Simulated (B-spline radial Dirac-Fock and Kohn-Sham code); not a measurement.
**Internal conversion coefficients of Po at 12.8 keV**

Z = 84 (polonium), transition energy 12.8 keV. These are calculated numbers from a B-spline atomic structure program; the model is a Dirac-Hartree-Slater potential of the neutral atom with a Latter tail (no hole, which puts coefficients of high multipoles low close above an edge), finite nucleus with surface currents. The K shell is not open to conversion at this energy. Subshells that would emit electrons below 1 keV are left out.

```csv
subshell,electron energy (keV),E2,E4,M2,M3,M5
M1,8.65,270,685000,53200,5.41e+06,1.12e+10
M2,8.95,13900,3.36e+08,2280,132000,1.99e+08
M3,9.50,17100,3.54e+08,36600,5.38e+07,1.30e+12
M4,10.00,264,1.23e+09,651,509000,1.03e+10
M5,10.12,221,1.56e+09,38.0,1.49e+06,2.14e+12
total,,41700,4.74e+09,124000,8.19e+07,4.91e+12
```

Question: For a pure M3 transition, what fraction of decays emits a photon?

Answer: 1/(1 + α) = 1.22e-08 with the total α = 8.19e+07; the total includes the outer subshells that are not listed.
